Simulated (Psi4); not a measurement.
chromium atom (Cr), septet.

Psi4 was given this input:
```
memory 2 GB

molecule mol {
0 7
  Cr    0.000000    0.000000    0.000000
}

set basis def2-svp
set reference uhf

energy('scf')
print_variables()
```

Question: What does this run give for the number of basis functions and total energy?

Answer: 
```
Property                          Result
-------------------------  -------------
number of basis functions             31
total energy               -1043.1970 Eh
```

These values belong to the state on which the SCF converged, which isn't shown to be the lowest.
